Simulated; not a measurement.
Ag13C4O4⁻ (started as a model of: Ag13(CO)4). The state is a singlet with charge -1. Geometry PBE-D4/def2-SVP.

```xyz
21

Ag   -0.0008    0.0005   -0.0008
Ag    2.1406    0.6151   -1.6325
Ag    1.0076   -2.1815   -1.3604
Ag   -1.0091    2.1831    1.3600
Ag   -2.1417   -0.6145    1.6325
Ag    0.3444    0.1289    2.7485
Ag    2.5119   -0.9503    0.6888
Ag   -2.5142    0.9512   -0.6887
Ag   -0.3445   -0.1279   -2.7499
Ag   -1.8490   -1.9366   -0.9311
Ag    0.0556   -2.4853    1.3605
Ag   -0.0570    2.4861   -1.3615
Ag    1.8475    1.9377    0.9302
C     3.6766    1.3458   -2.7296
O     4.5662    1.7056   -3.3777
C     1.5323   -3.9391   -2.2164
O     1.8770   -4.9149   -2.7358
C    -1.5341    3.9417    2.2136
O    -1.8798    4.9186    2.7303
C    -3.6728   -1.3497    2.7336
O    -4.5567   -1.7145    3.3865
```

In the def2 sets Ag takes a core potential; there is no spin–orbit coupling. Single mean-field runs in def2-SVP, def2-TZVP are fitted with def2-universal-jkfit. At HF/def2-SVP the restricted singlet is unstable: a solution with broken spin symmetry lies lower. The restricted singlet is unstable towards broken spin symmetry in Hartree–Fock (as tested in another run); at LDA (SPW92)/def2-SVP, PBE-D4/def2-TZVP, r2SCAN-D4/def2-SVP, PBE0-D4/def2-SVP this wasn't settled.

Task: Estimate the orbital energies around the gap (eV) with HF/def2-SVP, LDA (SPW92)/def2-SVP, PBE-D4/def2-TZVP, r2SCAN-D4/def2-SVP, PBE0-D4/def2-SVP.

Result: 
```tsv
orbital	HF/def2-SVP	LDA (SPW92)/def2-SVP	PBE-D4/def2-TZVP	r2SCAN-D4/def2-SVP	PBE0-D4/def2-SVP
HOMO−9	-9.75	-4.13	-3.90	-4.21	-5.50
HOMO−8	-9.71	-4.12	-3.89	-4.20	-5.48
HOMO−7	-9.34	-4.11	-3.89	-4.17	-5.33
HOMO−6	-8.68	-4.02	-3.79	-4.06	-5.22
HOMO−5	-4.99	-3.58	-3.31	-3.35	-3.95
HOMO−4	-4.72	-3.05	-2.81	-2.86	-3.51
HOMO−3	-4.72	-3.00	-2.76	-2.81	-3.47
HOMO−2	-1.60	-1.63	-1.36	-1.30	-1.52
HOMO−1	-1.51	-1.54	-1.27	-1.21	-1.43
HOMO	-1.38	-1.42	-1.16	-1.10	-1.31
LUMO	2.29	-0.98	-0.73	-0.59	-0.01
LUMO+1	3.25	-0.42	-0.16	-0.03	0.61
LUMO+2	3.34	-0.31	-0.05	0.07	0.68
LUMO+3	3.52	-0.20	0.06	0.19	0.86
LUMO+4	3.52	-0.14	0.11	0.26	0.94
LUMO+5	3.64	0.08	0.35	0.50	1.22
```

Run times: 5 timed runs behind this (inputs of 21 atoms) took 5.5 to 8.5 s of wall time each (median 8.5 s), on one NVIDIA H100 GPU, with 2 threads of AMD EPYC 7R13. Of these: PBE-D4/def2-TZVP single point, 8.5 s; PBE0-D4/def2-SVP single point, 8.5 s; r2SCAN-D4/def2-SVP single point, 8.5 s. Launch command: `dft run in.yaml --threads 2 --pin off --events-out ev --progress --plain --max-ram 32768MiB --backend cuda --devices 0, --max-vram 18GiB`. The times give a sense of scale, and aren't a controlled comparison. The hosts and some GPUs were shared, and the program was a development build.
